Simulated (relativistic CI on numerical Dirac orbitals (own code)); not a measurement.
**Inner-shell lines of Ag²⁶⁺**

These numbers are calculated, not measured: Dirac-Coulomb-Breit CI, KLI orbitals optimised for each configuration, model QED, unscaled Slater integrals (own radial code, finite nucleus).

Configurations in the expansion (outside the closed core 1s2 2s2 3s2 3p6): 2p6 3d3, 2p5 3d4, 2p5 3d3 4s. Levels of other configurations are missing.

The table holds the strongest lines. The upper levels have an inner-shell vacancy. Auger decay, open to those above the ionisation limit, is not computed, and radiative decays to configurations outside the model are missing too. Absolute energies can be off by a few tenths of a per cent, so close lines can change order. LS names give the leading component, which can be well under half, for lower levels too. Brackets number the levels in order of energy.

```tsv
λ (Å)	Upper	Lower	A (s⁻¹)	gA (s⁻¹)
3.99841	2p5 3d4 2I°_13/2 [80]	2p6 3d3 2H_11/2 [12]	6.40e+13	8.97e+14
3.98537	2p5 3d4 2H°_11/2 [76]	2p6 3d3 4F_9/2 [4]	9.69e+13	1.16e+15
3.98221	2p5 3d4 2F°_7/2 [122]	2p6 3d3 2F_7/2 [17]	1.11e+14	8.84e+14
3.98221	2p5 3d4 4G°_5/2 [58]	2p6 3d3 4F_3/2 [1]	1.73e+14	1.04e+15
3.9811	2p5 3d4 2H°_9/2 [117]	2p6 3d3 2G_9/2 [14]	1.67e+14	1.67e+15
3.98025	2p5 3d4 2H°_11/2 [111]	2p6 3d3 2H_11/2 [12]	1.98e+14	2.38e+15
3.97885	2p5 3d4 2D°_5/2 [134]	2p6 3d3 2D_5/2 [19]	1.82e+14	1.09e+15
3.97717	2p5 3d4 2H°_9/2 [102]	2p6 3d3 2H_9/2 [8]	1.34e+14	1.34e+15
3.97701	2p5 3d4 2G°_9/2 [92]	2p6 3d3 4F_9/2 [4]	1.04e+14	1.04e+15
3.97693	2p5 3d4 4D°_7/2 [93]	2p6 3d3 4F_9/2 [4]	1.34e+14	1.07e+15
3.97673	2p5 3d4 2F°_5/2 [126]	2p6 3d3 2F_5/2 [15]	2.00e+14	1.20e+15
3.9719	2p5 3d4 2D°_5/2 [130]	2p6 3d3 2F_7/2 [17]	1.75e+14	1.05e+15
3.96847	2p5 3d4 2F°_7/2 [119]	2p6 3d3 2H_9/2 [8]	1.24e+14	9.92e+14
3.96795	2p5 3d4 2G°_9/2 [127]	2p6 3d3 2H_11/2 [12]	2.20e+14	2.20e+15
3.96608	2p5 3d4 2D°_3/2 [132]	2p6 3d3 2F_5/2 [15]	2.43e+14	9.72e+14
3.9643	2p5 3d4 2F°_7/2 [131]	2p6 3d3 2G_9/2 [14]	1.98e+14	1.58e+15
3.78384	2p5 3d4 2H°_11/2 [171]	2p6 3d3 2H_11/2 [12]	1.47e+14	1.76e+15
3.78339	2p5 3d4 2F°_7/2 [196]	2p6 3d3 2D_5/2 [19]	1.18e+14	9.43e+14
3.78232	2p5 3d4 2H°_11/2 [178]	2p6 3d3 2G_9/2 [14]	1.29e+14	1.55e+15
3.77818	2p5 3d4 2G°_7/2 [185]	2p6 3d3 2G_9/2 [14]	1.27e+14	1.02e+15
```

Run time: the run behind this took 1.2 s on one thread (processor not recorded).
